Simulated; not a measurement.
Values are calculated unless marked as measured or tabulated.
At XII, 74 electrons, occupied as [Xe] 4f14 5d6.

Level of theory: scalar-relativistic Kohn-Sham, SCAN, spin-polarised, spherical densities, finite nucleus; open shells are filled with parallel spins first (spin-orbit coupling, left out, can overturn this in heavy ions); meta-GGA in the generalised Kohn-Sham scheme; Fermi nuclear charge, rms radius 5.5391 fm (a radial shooting solver on a logarithmic mesh with Libxc functionals).

Energy parts (eV):
| part | energy |
|---|---|
| total | -621191.46 |
| kinetic | 709354.68 |
| electron-nucleus | -1542578.02 |
| Hartree | 223084.61 |
| exchange-correlation | -11052.73 |

Orbitals (lengths in bohr, moments of r in powers of bohr; r(max) is where P^2 peaks):
orbital  occ.  eigenvalue (eV)    r(max)      <r>
1s up       1        -96154.87  0.009300  0.01529
1s down     1        -96154.84  0.009300  0.01529
2s up       1        -17617.23   0.05428  0.06428
2s down     1        -17616.75   0.05428  0.06428
2p up       3        -15011.82   0.04555  0.05882
2p down     3        -15011.33   0.04555  0.05882
3s up       1        -4451.698    0.1531   0.1657
3s down     1        -4451.469    0.1531   0.1657
3p up       3        -3708.748    0.1540   0.1684
3p down     3        -3708.458    0.1540   0.1684
3d up       5        -2983.156    0.1258   0.1529
3d down     5        -2982.660    0.1258   0.1529
4s up       1        -1195.183    0.3433   0.3628
4s down     1        -1194.312    0.3434   0.3629
4p up       3        -950.5437    0.3631   0.3876
4p down     3        -949.7546    0.3632   0.3875
4d up       5        -676.8857    0.3679   0.4055
4d down     5        -675.9525    0.3681   0.4052
4f up       7        -378.6062    0.3273   0.4155
4f down     7        -377.5102    0.3273   0.4144
5s up       1        -367.3959    0.7326   0.7776
5s down     1        -362.1903    0.7288   0.7737
5p up       3        -294.4288    0.8097   0.8645
5p down     3        -288.6385    0.8074   0.8612
5d up       5        -208.7298    0.9215    1.003
5d down     1        -202.8823    0.9159    1.004

The highest occupied level is 5d down at -202.88 eV. For comparison, the ionisation energy in NIST's Atomic Spectra Database is 212 eV (theoretical). In exact Kohn-Sham theory the highest level is minus the ionisation energy, but local and semilocal functionals leave it too shallow, through self-interaction and a potential that decays too fast; potentials with the right tail come closer.

Cost: the run behind this needed 0.29 s (wall time) on one thread (processor not recorded).
